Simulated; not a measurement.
Reaction (formal exchange of groups at a Ge–C bond): `[CH3][Ge]([OH])([OH])[OH]` + `Oc1cccnc1` → `[OH][Ge]([OH])([OH])[OH]` + `Cc1cccnc1`

Gas-phase electronic energies from the program, PBE0-D4/def2-TZVP geometries. CCSD(T)/CBS is the MP2 limit (def2-TZVPP, def2-QZVPP) plus CCSD(T) − MP2 in def2-TZVPP, frozen cores. Functionals use def2-TZVPP. B3LYP here is the variant with VWN-RPA as its local correlation; programs differ in this. For Ge outer-core shells are correlated without core-valence functions, which leaves a few kJ/mol of doubt a bond. Scalar relativity is left out up to krypton. One conformer a species, not always the lowest.

`[CH3][Ge]([OH])([OH])[OH]`:

```xyz
11

C     1.365    0.776   -0.516
Ge   -0.221   -0.126    0.084
O    -0.759    0.486    1.659
O     0.049   -1.870    0.256
O    -1.562    0.093   -1.056
H     2.104    0.789    0.285
H     1.778    0.254   -1.379
H     1.120    1.800   -0.797
H    -1.688    0.728    1.636
H    -0.230   -2.179    1.122
H    -1.956   -0.751   -1.292
```

`Oc1cccnc1`:

Cartesian coordinates in Å:
```
O -0.633 -2.180 0.627
C -0.220 -0.950 0.246
C -1.043 0.138 0.496
C -0.608 1.389 0.101
C 0.624 1.512 -0.526
N 1.414 0.473 -0.768
C 0.998 -0.726 -0.389
H 0.035 -2.830 0.390
H -1.996 -0.011 0.990
H -1.220 2.266 0.278
H 0.988 2.483 -0.847
H 1.662 -1.565 -0.598
```

`[OH][Ge]([OH])([OH])[OH]`:

Z-matrix (Å, degrees):
```
Ge
O 1 1.755
O 1 1.755 2 106.2
O 1 1.755 2 116.3 3 -117.8
O 1 1.755 2 106.2 3 124.4
H 2 0.961 1 112.0 3 -153.0
H 3 0.961 1 112.0 2 28.7
H 4 0.961 1 112.0 2 89.2
H 5 0.961 1 112.0 2 153.0
```

`Cc1cccnc1`:

Z-matrix (Å, degrees):
```
C
C 1 1.496
H 1 1.091 2 111.1
H 1 1.093 2 111.2 3 -120.2
H 1 1.093 2 111.2 3 120.2
C 2 1.390 1 122.0 3 180.0
C 2 1.391 1 121.3 3 0.0
C 6 1.383 2 119.5 1 180.0
H 6 1.086 2 120.1 1 0.0
N 7 1.328 2 124.6 1 -180.0
H 7 1.088 2 119.4 1 -0.0
C 8 1.387 6 118.5 2 0.0
H 8 1.084 6 121.1 2 -180.0
H 12 1.087 8 120.5 6 -180.0
```

(1) Is it downhill or uphill in electronic energy at CCSD(T)/CBS, and by how much? (An estimate is asked.)

(2) What do these levels give: BLYP-D4, r2SCAN-D4, B3LYP-D4, r2SCAN0-D4, CAM-B3LYP-D4, RPA@PBE/def2-TZVPP, MP2/def2-SVP, MP2/def2-TZVPP, SCS-MP2/def2-TZVPP, CCSD/def2-TZVPP, HF/def2-QZVPP, HF/CBS(def2)? (Estimate.)

Largest T1 diagnostic among the species: 0.012.

Results:

(1) The calculation gave: Downhill: ΔE = -76.6 kJ/mol.

(2) The calculation gave: BLYP-D4 -63.1, r2SCAN-D4 -66.4, B3LYP-D4 -68.1, r2SCAN0-D4 -71.1, CAM-B3LYP-D4 -70.5, RPA@PBE/def2-TZVPP -75.7, MP2/def2-SVP -83.7, MP2/def2-TZVPP -83.1, SCS-MP2/def2-TZVPP -84.2, CCSD/def2-TZVPP -80.3, HF/def2-QZVPP -89.3, HF/CBS(def2) -89.4 kJ/mol.

From BLYP to BHLYP (50 % exact exchange), in def2-TZVPP and without D4, ΔE moves by −15.2 kJ/mol. In def2-TZVPP, CCSD(T) changes the Hartree–Fock value by +9.6 kJ/mol (the triples alone add +1.5 kJ/mol) and MP2 changes it by +5.3 kJ/mol. Leaving LDA and LC-ωPBE aside and taking each functional with its dispersion term where it has one, the values, not all of them listed here, spread over 19.1 kJ/mol, from BHLYP-D4 to PBE-D4. LDA lies +3.8 kJ/mol from PBE without D4.

Wall times of runs on species here (9 to 14 atoms): BLYP-D4/def2-TZVPP single point (4 runs), 1.5 to 18 s each on 2 to 4 threads, plus one NVIDIA H100 GPU for one of the runs; LC-wPBE/def2-TZVPP single point (4 runs), 1.8 to 15 s each on 2 to 4 threads, plus one NVIDIA H100 GPU for one of the runs; r2SCAN-D4/def2-TZVPP single point (4 runs), 3.1 to 19 s each on 2 to 4 threads, plus one NVIDIA H100 GPU for one of the runs; B3LYP-D4/def2-TZVPP single point (4 runs), 3.2 to 15 s each on 2 to 4 threads, plus one NVIDIA H100 GPU for one of the runs; MP2/def2-QZVPP single point (4 runs), 14 to 43 s each on 2 to 4 threads, plus one NVIDIA H100 GPU for one of the runs; CCSD(T)/def2-TZVPP single point (4 runs), 23 s to 5.4 min each on 2 to 4 threads, plus one NVIDIA H100 GPU for one of the runs. They ran on various AMD EPYC, Arm Neoverse and Intel Xeon processors. The hosts and some GPUs were shared, and the program was a development build.
